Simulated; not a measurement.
Species: Es4+. Configuration: [Rn] 5f9. All-electron calculation, Dirac Kohn-Sham, PBE, spin-unpolarised, spherical densities, point nucleus; open shells fill j = l - 1/2 first. Program: a radial shooting solver on a logarithmic mesh with Libxc functionals.

Unscreened Slater integrals over Kohn-Sham orbitals (eV). Large and small components are both included.

integral          value
F0(5f7/2,5f7/2)  23.118
F2(5f7/2,5f7/2)  11.554
F4(5f7/2,5f7/2)  7.5695
F6(5f7/2,5f7/2)  5.5670
F0(5f7/2,5f5/2)  23.398
F2(5f7/2,5f5/2)  11.696
F4(5f7/2,5f5/2)  7.6653
G2(5f7/2,5f5/2)  11.677
G4(5f7/2,5f5/2)  7.6551
G6(5f7/2,5f5/2)  5.6318
F0(5f7/2,6p3/2)  17.622
F2(5f7/2,6p3/2)  7.5512
G2(5f7/2,6p3/2)  4.5304
G4(5f7/2,6p3/2)  3.4243
F0(5f7/2,6p1/2)  19.633
G4(5f7/2,6p1/2)  4.8023
F0(5f5/2,5f5/2)  23.688
F2(5f5/2,5f5/2)  11.852
F4(5f5/2,5f5/2)  7.7728
F0(5f5/2,6p3/2)  17.727
F2(5f5/2,6p3/2)  7.4683
G2(5f5/2,6p3/2)  4.3247
G4(5f5/2,6p3/2)  3.2929
F0(5f5/2,6p1/2)  19.784
G2(5f5/2,6p1/2)  6.3643
F0(6p3/2,6p3/2)  15.378
F2(6p3/2,6p3/2)  8.4657
F0(6p3/2,6p1/2)  16.423
G2(6p3/2,6p1/2)  8.3098
F0(6p1/2,6p1/2)  17.844

The calculation behind this needed 0.18 s of wall time on one thread (processor not recorded).
